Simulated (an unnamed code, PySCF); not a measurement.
Gas-phase reaction in SMILES: FC(F)(F)Br → F[C](F)F + Br atom (the Br-C bond at the site shown breaks; other sites are not compared here)
Each molecule is optimised on its own at B3LYP-D3(BJ)/def2-TZVP (unnamed code). Frequencies are from the unnamed code or PySCF.
Geometry of the first species:
SMILES: FC(F)(F)Br
```xyz
5

F     -1.1956    -0.7173    -1.1179
C     -0.8186    -0.0586    -0.0267
F     -1.2666    -0.7099     1.0419
F     -1.3644     1.1531    -0.0488
Br     1.1243     0.0805     0.0367
```
Charge 0, spin multiplicity 1.

Property: bond dissociation energy (enthalpy at 298 K, with B3LYP-D3(BJ) rigid-rotor harmonic-oscillator terms), in kcal/mol. Cores are frozen in the correlated levels unless marked. UHF or UKS for open shells. Spin-orbit coupling is left out. The frozen core is the preceding noble-gas configuration, with the filled d and f shells of earlier blocks. Non-relativistic. CBS(X,Y): correlation extrapolated as X^-3; Hartree-Fock from the larger set. The bracket is a focal-point correction in the basis named.

From measured enthalpies of formation at 298 K: 70.7 kcal/mol (FC(F)(F)Br -155.9, ATcT 1.112; F[C](F)F -111.9, ATcT 1.112; Br atom 26.7, ATcT 1.112). It holds spin-orbit effects, which the calculations lack, and core correlation, which the frozen-core levels lack.

| level | program | bond dissociation energy (kcal/mol) | error against measurement |
|---|---|---|---|
| HF/cc-pVDZ | unnamed code | 37.2 | -33.5 |
| HF/aug-cc-pVQZ | unnamed code | 38.0 | -32.7 |
| HF/cc-pVQZ | unnamed code | 38.0 | -32.7 |
| PBE-D3(BJ)/def2-TZVPD | unnamed code + dftd3 | 74.4 | 3.7 |
| r2SCAN-D3(BJ)/def2-TZVPD | unnamed code + dftd3 | 71.5 | 0.8 |
| r2SCANh-D4/def2-TZVPD | unnamed code + dftd4 | 70.2 | -0.5 |
| LC-wPBE/def2-TZVPD | unnamed code | 67.2 | -3.5 |
| wB97M-V/def2-TZVPD | unnamed code | 73.3 | 2.6 |
| RI-MP2/CBS(aug-cc-pVTZ,aug-cc-pVQZ)+[CCSD(T)-MP2]/aug-cc-pVDZ | unnamed code | 74.8 | 4.1 |
| RI-MP2/CBS(aug-cc-pVTZ,aug-cc-pVQZ)+[CCSD(T)-MP2]/aug-cc-pVTZ | unnamed code | 73.8 | 3.1 |
